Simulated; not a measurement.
An input meant for W(C6H5NMe2)(CO)3 (C₁₁H₁₁NO₃W) (charge 0, singlet; atoms displaced at random, 0.15 Å in each coordinate).

```yaml
crystal:
  periodic: [false, false, false]
  atoms:
    - {symbol: W, position_ang: [-0.939905, -0.962051, -1.467111]}
    - {symbol: C, position_ang: [0.294114, 0.531584, 1.188210]}
    - {symbol: N, position_ang: [0.953829, 1.432699, 0.950394]}
    - {symbol: C, position_ang: [2.510001, 0.804930, 0.966045]}
    - {symbol: C, position_ang: [0.794247, 2.625580, 1.202490]}
    - {symbol: C, position_ang: [0.817480, -1.151858, 0.560727]}
    - {symbol: C, position_ang: [-0.512625, -2.292236, 0.906204]}
    - {symbol: C, position_ang: [-1.697542, -1.845650, 0.944388]}
    - {symbol: C, position_ang: [-2.113702, -0.710795, 0.985207]}
    - {symbol: C, position_ang: [-1.340339, 0.335547, 0.734758]}
    - {symbol: H, position_ang: [3.137379, 0.256621, 1.920542]}
    - {symbol: H, position_ang: [2.559295, 0.895691, -0.222127]}
    - {symbol: H, position_ang: [2.901646, 1.938442, 1.001758]}
    - {symbol: H, position_ang: [1.201011, 3.674551, 1.079140]}
    - {symbol: H, position_ang: [-0.324925, 2.772301, 1.615316]}
    - {symbol: H, position_ang: [0.283425, 2.684821, -0.161686]}
    - {symbol: H, position_ang: [1.192881, -1.438822, 0.897583]}
    - {symbol: H, position_ang: [-0.040319, -3.022348, 0.623834]}
    - {symbol: H, position_ang: [-2.404930, -2.801455, 0.832749]}
    - {symbol: H, position_ang: [-3.084864, -0.357674, 0.581837]}
    - {symbol: H, position_ang: [-1.480151, 1.468585, 0.979111]}
    - {symbol: C, position_ang: [0.726138, 0.342843, -2.003122]}
    - {symbol: O, position_ang: [1.225745, 1.160779, -2.647073]}
    - {symbol: C, position_ang: [-2.256262, -0.381689, -2.578926]}
    - {symbol: O, position_ang: [-3.006009, -0.239539, -2.973042]}
    - {symbol: C, position_ang: [-0.523648, -2.301899, -2.501006]}
    - {symbol: O, position_ang: [0.305732, -3.428734, -2.790303]}
basis:
  gaussian: {orbitals: def2-mTZVP}
hamiltonian: {xc: {name: B97M-V}}
scf: {omitted_lower_state_checks: [starts]}
relax: {f_tol: 0.0001, max_steps: 3}
output: {forces: true}
```

```sh
$ dft run in.yaml --threads 2 --pin off --events-out ev --progress --plain --max-ram 22528MiB --backend cuda --devices 0, --max-vram 18GiB
```

Shortened log:

```
Functional definition: B97M-V
3444 factors; their error is unknown
mean field evaluation 1: about -20950.4684 eV, gradient 1.4e2 eV
mean field evaluation 2: about -20236.9935 eV, gradient 4.6e2 eV
mean field evaluation 4: about -20796.9504 eV, gradient 2.3e2 eV
mean field evaluation 8: about -21000.1187 eV, gradient 2.4e1 eV
mean field evaluation 16: about -21001.6415 eV, gradient 2.5e-1 eV
mean field evaluation 32: about -21001.5530 eV, gradient 4.3e-5 eV
mean field -21001.55295531 eV, -771.7928357438 hartree, gradient 4.3e-5 eV, S^2 0.000000; 0 other end points of the search recorded, 0 dependent functions left out
reference -21001.55304637 eV, -771.7928390902 hartree; 61, 61 occupied and 308, 308 virtual orbitals, 3444 factors
relax step   1: F+E_penalty+E_count = -21001.55295531 eV  Δ(F+E_penalty+E_count) = +0.000e0 eV  max|allowed force component| = 8.370e1 eV/Å  Δτ_max = 0.0000 Å  (47 SCF iters, accepted)
3444 factors; their error is unknown
mean field -21031.86144952 eV, -772.9066523620 hartree, gradient 4.2e-5 eV, S^2 0.000000; 0 other end points of the search recorded, 0 dependent functions left out
reference -21031.86154047 eV, -772.9066557044 hartree; 61, 61 occupied and 308, 308 virtual orbitals, 3444 factors
relax step   2: F+E_penalty+E_count = -21031.86144952 eV  Δ(F+E_penalty+E_count) = -3.031e1 eV  max|allowed force component| = 1.254e1 eV/Å  Δτ_max = 0.1950 Å  (46 SCF iters, accepted)
3444 factors; their error is unknown
mean field -21043.52330156 eV, -773.3352175199 hartree, gradient 2.4e-5 eV, S^2 0.000000; 0 other end points of the search recorded, 0 dependent functions left out
reference -21043.52339248 eV, -773.3352208613 hartree; 61, 61 occupied and 308, 308 virtual orbitals, 3444 factors
relax step   3: F+E_penalty+E_count = -21043.52330156 eV  Δ(F+E_penalty+E_count) = -1.166e1 eV  max|allowed force component| = 7.885e0 eV/Å  Δτ_max = 0.1947 Å  (48 SCF iters, accepted)
Error: geometry relaxation did not converge after 3 steps: max|allowed force component| = 7.89e0 eV/Å (threshold 1.0e-4). Raise `relax.max_steps` over both its present limit and 3, loosen `relax.f_tol`, or start from a geometry closer to equilibrium. Where this run's directory can be resumed (`checkpoint.write`), a resume goes on for up to `relax.max_steps` more
```

(1) Something in this input is off. What?

Results:

(1) The relaxation is allowed too few steps for its threshold. The SCF steps converged, but the relaxation ran out of steps.

Cost: the calculation behind this (27 atoms in its input) lasted 33 s of wall time on one NVIDIA H100 GPU, with 2 threads of AMD EPYC 7R13. The host and GPU were shared with other jobs. The program was a development build.
